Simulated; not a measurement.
Po II, configuration [Hg] 6p3.

All-electron calculation, Dirac Kohn-Sham, PBE, spin-unpolarised, spherical densities, point nucleus; open shells fill j = l - 1/2 first. Program: a radial shooting solver on a logarithmic mesh with Libxc functionals.

Energy parts (Ry):
| part | energy |
|---|---|
| total | -44495.0134 |
| kinetic | 52302.0667 |
| electron-nucleus | -112989.3602 |
| Hartree | 17006.0748 |
| exchange-correlation | -813.7947 |

Orbitals (lengths in bohr, moments of r in powers of bohr; r(max) is where P^2 peaks; r(90%) holds 90 % of the orbital's charge):
orbital,occ.,eigenvalue (Ry),<r^4>,<r>,r(90%),r(max)
1s1/2,2,-6844.349,3.131e-07,0.01553,0.0285,0.009468
2s1/2,2,-1234.558,0.00004441,0.06464,0.102,0.05545
2p1/2,2,-1186.492,0.00002605,0.05291,0.0887,0.04041
2p3/2,4,-1005.903,0.00004326,0.06208,0.101,0.04836
3s1/2,2,-300.0044,0.001597,0.1681,0.248,0.1561
3p1/2,2,-278.3102,0.001378,0.1587,0.239,0.1452
3p3/2,4,-237.7351,0.002000,0.1754,0.263,0.1612
3d3/2,4,-202.4054,0.001301,0.1521,0.237,0.1250
3d5/2,6,-193.8405,0.001452,0.1571,0.243,0.1293
4s1/2,2,-70.19943,0.03441,0.3698,0.530,0.3500
4p1/2,2,-60.73052,0.03604,0.3704,0.538,0.3472
4p3/2,4,-50.66461,0.05124,0.4052,0.587,0.3793
4d3/2,4,-35.32046,0.05788,0.4079,0.607,0.3697
4d5/2,6,-33.44292,0.06415,0.4189,0.623,0.3793
4f5/2,6,-13.48897,0.08917,0.4261,0.672,0.3325
5s1/2,2,-13.15717,0.7715,0.8100,1.15,0.7540
4f7/2,8,-13.04967,0.09422,0.4321,0.682,0.3369
5p1/2,2,-9.82752,1.015,0.8596,1.23,0.7870
5p3/2,4,-7.83342,1.505,0.9471,1.36,0.8623
5d3/2,4,-3.15183,3.840,1.152,1.72,0.9819
5d5/2,6,-2.89894,4.436,1.192,1.78,1.011
6s1/2,2,-1.78900,32.13,2.027,2.93,1.782
6p1/2,2,-1.07126,70.79,2.427,3.58,2.064
6p3/2,1,-0.86932,115.6,2.743,4.05,2.325

The highest occupied level is 6p3/2 at -11.828 eV. For comparison, the ionisation energy in NIST's Atomic Spectra Database is 19 eV (semi-empirical). In exact Kohn-Sham theory the highest level is minus the ionisation energy, but local and semilocal functionals leave it too shallow, through self-interaction and a potential that decays too fast; potentials with the right tail come closer.

Beside tabulated values, note that spin-unpolarised runs miss the spin-polarisation part of the exchange energy of open shells.

Timing: the calculation behind this took 0.18 s (wall time) on one thread (processor not recorded).
